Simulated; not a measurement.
The same ligand exchange along the group B, Al, Ga, In.

Program: an electronic-structure code. Geometries: PBE0-D4/def2-TZVP. ΔE: electronic, gas phase. CCSD(T)/CBS adds triple-zeta CCSD(T) − MP2 to the extrapolated MP2 energy (def2 sets, frozen cores). This one scheme is used for every species. DFT in def2-TZVPP. B3LYP here is the variant with VWN-RPA as its local correlation; programs differ in this. def2 core potentials past Kr. For Ga, In, Mg outer-core shells are correlated without core-valence functions, which leaves a few kJ/mol of doubt a bond. Scalar relativity is left out up to krypton. One conformer a species, not always the lowest.

| reaction | CCSD(T)/CBS(def2) (kJ/mol) |
| --- | --- |
| `BC[SiH3]` + `C[O][Mg][OH]` → `C[O][Mg][O][SiH3]` + `BC` | -111 |
| `[AlH2][CH2][SiH3]` + `C[O][Mg][OH]` → `C[O][Mg][O][SiH3]` + `[CH3][AlH2]` | -114 |
| `[SiH3][CH2][GaH2]` + `C[O][Mg][OH]` → `C[O][Mg][O][SiH3]` + `[CH3][GaH2]` | ? |
| `[SiH3][CH2][InH2]` + `C[O][Mg][OH]` → `C[O][Mg][O][SiH3]` + `[CH3][InH2]` | -112 |

(1) Fill in the missing values. (Best estimate.)

Largest T1 diagnostic: 0.013, for `[SiH3][CH2][InH2]`.

Results:

(1) The calculation gave: `[SiH3][CH2][GaH2]` + `C[O][Mg][OH]` → `C[O][Mg][O][SiH3]` + `[CH3][GaH2]`: -114.3 kJ/mol.

Wall-clock times of runs on species here (7 to 11 atoms): PBE0-D4/def2-TZVPP single point (10 runs), 1.2 to 4.9 s each; PBE0-D4/def2-TZVP vibrational analysis (10 runs), 36 s to 3.3 min each. They ran on 2 to 4 threads of various AMD EPYC, Arm Neoverse and Intel Xeon processors (where recorded). Some hosts were shared with other jobs. The program was a development build.
